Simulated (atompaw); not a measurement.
## C (Z = 6): PAW (atompaw) pseudisation with PBEsol, scalar-relativistic reference atom.

The input file (atompaw 4.2.0.5):

```
C 6
GGA-PBESOL scalarrelativistic loggrid 1500 logderivrange -3 5 201
2 2 0 0 0 0
2 0 1.75
2 1 2.25
0 0 0
c
v
v
2
2.65 1.95 1.85 1.75
y
-0.35
n
y
2.65
n
y
-0.15
y
1
n
custom rrkj gramschmidtortho sinc
3 -0.5 vpsmatchnc
2.65
0.90
2.65
2.65
2.65
2.20
PWSCFOUT
UPFDX 0.0125d0 UPFXMIN -7.d0 UPFZMESH 6.d0
END
```

Command:

```bash
atompaw < C.input > C.log
```

The program printed (summary file):

```
[... start of the log left out ...]
   Valence                  :      -17.25375929703550

 PAW parameters:
       lmax =            2
         rc =    2.6674029297610051
        irc =         1040
   rc_shape =    1.9551344985956269
    rc_vloc =    1.8564743215561521
    rc_core =    1.7497974461847963
   Vloc: VPS match (norm-conservation) with l= 3;e=  -5.0000E-01
   Projector type: RRKJ pseudization + Gram-Schmidt ortho.
   Sinc^2 compensation charge shape zeroed at   1.9551E+00

 Number of basis functions     6
 No.   n  nodes  l      Energy         Cp coeff         Occ
  1    2    1    0   -0.1011964E+01  0.1000000E+01  0.1750000E+01
  2  999    2    0   -0.3500000E+00 -0.2245675E+00  0.0000000E+00
  3    2    0    1   -0.3930278E+00  0.1000000E+01  0.2250000E+01
  4  999    1    1    0.2650000E+01 -0.7723557E+00  0.0000000E+00
  5  999    0    2   -0.1500000E+00  0.1000000E+01  0.0000000E+00
  6  999    1    2    0.1000000E+01 -0.6461867E+00  0.0000000E+00

 Eigenvalues of overlap operator (in the basis of projectors):
    1       -5.43078059E+03
    2        1.30660644E+00
    3        1.84292732E+00
    4        1.10435211E+01
    5        3.96112785E+02
    6        9.32666389E+03

The overlap operator has at least one negative eigenvalue!
It might be not positive definite...
Program is stopping.
This probably means that your projectors are too similar
or that your PAW basis is incomplete.
Advice: try to change your input parameters (f.i. : reference energies).
```

The run stopped because the overlap operator built from these waves and projectors is not positive definite.

The run took about 0.89 s on one core of a shared server CPU.
